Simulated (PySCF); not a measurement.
**Question.** What does the PBE0-D3(BJ)/def2-SVP structure of `C1C=CBC=1` look like in three dimensions?

**Answer.** 
Z-matrix in Å and degrees, rows numbered from 1:
```
B 
C   1  1.5837
C   2  1.3450  1  105.61
C   3  1.5102  2  111.88  1     0.00
C   4  1.3451  3  111.89  2     0.03
H   1  1.2077  2  127.50  3   179.96
H   2  1.0911  1  130.69  3   180.00
H   3  1.0954  2  126.42  1   180.00
H   4  1.0954  3  121.69  2  -179.97
H   5  1.0911  1  130.69  2   179.97
```

B1 (ring boron) is planar (angles 127.5°, 127.5° and 105.0°, sum 360.0°, 0.00 Å off the plane of its three neighbours). The 5-membered ring B1–C2–C3–C4–C5 has internal angles of 105.0° to 111.9°; it is planar, 0.00 Å rms from its mean plane, widest ring torsion 0°. The 3 C–C bonds span 1.345 Å (C2=C3, drawn double) to 1.510 Å (C3–C4, drawn single), a spread of 0.165 Å. The 5 heavy atoms lie in one plane (0.000 Å rms).

Method used: PBE0-D3(BJ)/def2-SVP geometry optimisation, gas phase (PySCF 2.14.0).

Point group: C2v (every atom within 0.08 Å of its image). Stationary, but not proved a minimum.

Time: 7.9 s; peak memory 0.43 GiB. Hardware: an Intel Xeon 6975P-C with one thread, no GPU (shared host). That covers the optimisation of the geometry.
